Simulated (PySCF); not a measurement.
## Ds⁷⁵⁺ (darmstadtium, charge +75) across methods

[Ar] 3d10 4s2 4p5, 2P determinant. All numbers are calculated (PySCF 2.14, no relativity, point nucleus, in an uncontracted even-tempered set (17 s from 14 bohr⁻², ratio 2.5; 11 p from 19 bohr⁻², ratio 2.5; 7 d from 33 bohr⁻², ratio 2.5; 4 f from 89 bohr⁻², ratio 2.7; 4 g from 130 bohr⁻², ratio 2.7)).

| method | E (hartree) | mean ε 4s β (eV) | mean ε 4p α (eV) | mean ε 4p β (eV) | Σ⟨r²⟩ (bohr²) | ⟨S²⟩ |
| --- | --- | --- | --- | --- | --- | --- |
| LDA | -33908.59 | -5981.3 | -5851.3 | -5844.2 | 0.8647 | 0.750 |
| UHF | -33921.19261 | -6034.4 | -5894.1 | -5884.7 | 0.8650 | 0.751 |
| PBE | -33921.88 | -5982.1 | -5851.8 | -5844.4 | 0.8646 | 0.750 |
| PBE0 | -33922.22 | -5995.7 | -5862.9 | -5855.0 | 0.8647 | 0.750 |
| M06 | -33922.23 | -5999.0 | -5864.6 | -5856.4 | 0.8648 | 0.750 |
| r2SCAN | -33922.64 | -5986.4 | -5854.8 | -5846.6 | 0.8651 | 0.751 |

Task: Estimate the same row for B97-3.

Result: E (hartree) = -33921.75; mean ε 4s β (eV) = -5996.9; mean ε 4p α (eV) = -5864.0; mean ε 4p β (eV) = -5856.1; Σ⟨r²⟩ (bohr²) = 0.8648; ⟨S²⟩ = 0.750.

A non-relativistic calculation at this Z misses sizeable relativistic shifts. Spin-orbit coupling, absent here, splits the open shell strongly.
